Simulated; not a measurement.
# Molecular dynamics of C3H8AlNSi

input.yaml

```yaml
crystal:
  periodic: [false, false, false]
  atoms:
    - { symbol: C, position_ang: [-1.962519, 0.198366, 1.170079] }
    - { symbol: C, position_ang: [-1.22493, -0.517624, 0.502136] }
    - { symbol: Si, position_ang: [0.185867, -0.955108, -0.639715] }
    - { symbol: "N", position_ang: [0.981175, -2.399594, 0.032437] }
    - { symbol: C, position_ang: [0.941263, 0.748619, -0.581222] }
    - { symbol: Al, position_ang: [-0.484258, 1.805497, 0.226917] }
    - { symbol: H, position_ang: [-2.710051, 0.659289, 1.804314] }
    - { symbol: H, position_ang: [-0.392319, -1.334978, -1.913299] }
    - { symbol: H, position_ang: [1.637199, -2.098486, 0.799092] }
    - { symbol: H, position_ang: [1.640286, -2.768232, -0.7012] }
    - { symbol: H, position_ang: [1.841722, 0.740605, 0.042665] }
    - { symbol: H, position_ang: [1.241756, 1.080563, -1.579512] }
    - { symbol: H, position_ang: [-0.212932, 2.410059, 1.575586] }
    - { symbol: H, position_ang: [-1.495057, 2.401924, -0.709478] }
basis:
  gaussian: { orbitals: STO-3G }
hamiltonian:
  xc: r2scan
  dispersion: d4
md:
  timestep: 2.0
  n_steps: 40
  ensemble: nvt_langevin
  temperature: 300.0
  initial_velocities: maxwell_boltzmann
  seed: 57168
  friction: 0.02
```

Run as:

```bash
$ dft run input.yaml --threads 1 --pin off --max-ram 2048MiB --backend cpu --events-out ev --progress --plain --runs-dir out
```

It starts from a relaxed structure.

Output, in part (step lines, the closing report, with atoms numbered from 0):

```
md step     0: t =     0.00 fs  T =   278.6 K  F+E_penalty+E_count = -18972.12263035 eV  E_kin = 0.504114 eV  (23 SCF iters)
[... lines left out ...]
Total energy: -18971.65908549 eV, -697.1956119393 hartree
Atom 0 at    -1.826559     0.094049     1.262696 Å, force     0.069277    -0.056701    -0.216658 eV/Å
Atom 1 at    -1.131016    -0.757200     0.737579 Å, force    -0.087616     0.270409    -0.127265 eV/Å
Atom 2 at     0.212401    -1.219642    -0.402990 Å, force     0.353740     0.761270    -1.778114 eV/Å
Atom 3 at     1.098157    -2.500298     0.364090 Å, force     2.299465    -0.860272     0.164017 eV/Å
Atom 4 at     0.898067     0.519465    -0.704454 Å, force     0.749575     0.408589     1.674562 eV/Å
Atom 5 at    -0.433319     1.684592     0.113284 Å, force    -0.085157    -0.817443    -0.491209 eV/Å
Atom 6 at    -2.551371     0.700038     1.738309 Å, force    -0.835418     0.533272     0.725424 eV/Å
Atom 7 at    -0.293160    -1.847112    -1.629730 Å, force    -0.120352     0.418496     0.338045 eV/Å
Atom 8 at     1.502001    -2.066262     1.252066 Å, force     0.191460    -0.470016    -0.389003 eV/Å
Atom 9 at     1.986988    -2.660879    -0.266194 Å, force    -1.330061     0.212789     1.265807 eV/Å
Atom 10 at     1.913713     0.780905    -0.247396 Å, force    -1.312970    -1.012260    -0.985560 eV/Å
Atom 11 at     0.897686     0.694732    -1.774995 Å, force     0.452759     0.126829    -0.329126 eV/Å
Atom 12 at    -0.267698     2.435704     1.390208 Å, force     0.211420     0.118127     0.179549 eV/Å
Atom 13 at    -1.421854     2.032616    -0.936634 Å, force    -0.556123     0.366911    -0.030470 eV/Å
Dipole moment:     0.244896     0.032698     0.066528 e Å
```

The steps, from the saved trajectory:

```
time (fs)  T (K)  potential energy less start (eV)
        0    279                             0.000
        2    252                             0.217
        4    280                             0.204
        6    153                             0.489
        8    150                             0.418
       10    103                             0.603
       12    180                             0.449
       14    206                             0.454
       16    299                             0.267
       18    273                             0.376
       20    295                             0.295
       22    264                             0.310
       24    283                             0.364
       26    259                             0.399
       28    233                             0.435
       30    172                             0.440
       32    182                             0.471
       34    219                             0.352
       36    254                             0.350
       38    278                             0.287
       40    244                             0.334
       42    246                             0.378
       44    254                             0.393
       46    298                             0.370
       48    268                             0.416
       50    299                             0.382
       52    326                             0.356
       54    333                             0.405
       56    313                             0.464
       58    306                             0.491
       60    327                             0.396
       62    377                             0.411
       64    372                             0.401
       66    305                             0.547
       68    295                             0.486
       70    251                             0.545
       72    258                             0.521
       74    290                             0.513
       76    321                             0.412
       78    329                             0.485
       80    305                             0.464
```

The run went to its last step. A step of 2 fs is long for free X–H stretches (periods near 10 fs) and can bias their spread and the temperature. A run of 0.08 ps of so small a system gives no equilibrium averages. Limits of this set-up: minimal basis.

No bond is clearly made or broken; grazing contacts change: C2–Al6 2.45 → 2.62 Å. Pairs count as bonded within 1.25 times the sum of covalent radii (0.12 Å more for H–H).

Last frame:

```xyz
14
Properties=species:S:1:pos:R:3
C -1.827 0.094 1.263
C -1.131 -0.757 0.738
Si 0.212 -1.220 -0.403
N 1.098 -2.500 0.364
C 0.898 0.519 -0.705
Al -0.433 1.685 0.113
H -2.551 0.700 1.738
H -0.293 -1.847 -1.630
H 1.502 -2.066 1.252
H 1.987 -2.661 -0.266
H 1.914 0.781 -0.247
H 0.898 0.695 -1.775
H -0.268 2.436 1.390
H -1.422 2.033 -0.937
```

Run time: 84 s on 1 thread of AMD EPYC 9R45 96-Core Processor (Zen 5), with other jobs on the host, peak memory 0.15 GiB.
